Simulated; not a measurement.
Species: InHBrF, charge 0, singlet. InHBrF (SMILES [Br][InH][F]).
B3LYP-D3(BJ)/def2-TZVP minimum from the program:
```xyz
4

In    -0.5804     0.3006    -0.5553
H     -1.8826    -0.2310    -1.5048
F     -0.0475     2.1821    -0.5758
Br     0.8785    -0.9754     0.9685
```

Property: atomisation energy (electronic, to ground-state atoms), in kcal/mol. Radicals and triplets start from unrestricted determinants; spin-orbit coupling is neglected. Cores are frozen in correlated methods (noble-gas shells, and filled d and f shells in the p block). Past Kr the def2 sets carry scalar-relativistic core potentials. CBS(X,Y): correlation extrapolated as X^-3, Hartree-Fock from the larger set. A bracket is a step between two methods taken in the basis named. Where a partner has so few electrons that a lower coupled-cluster level is exact, that level stands in. Spin-orbit terms, left out, reach several kcal/mol for Br and I, and more for heavier atoms.

CCSD(T)/CBS(def2-TZVPP,def2-QZVPP) + [CCSDT(Q) - CCSD(T)]/def2-TZVPP gives 238.5 kcal/mol.

Task: What does PBE/def2-TZVPD give here, and how do the other levels compare?

Result: PBE gives 232.0 kcal/mol, 6.5 kcal/mol below it. Differences of the others: B3LYP/def2-TZVPD -16.1; PBE0/def2-TZVPD -12.6; B2PLYP/def2-TZVPD -11.2; CCSD(T)/CBS(def2-TZVPP,def2-QZVPP) -0.2 kcal/mol.
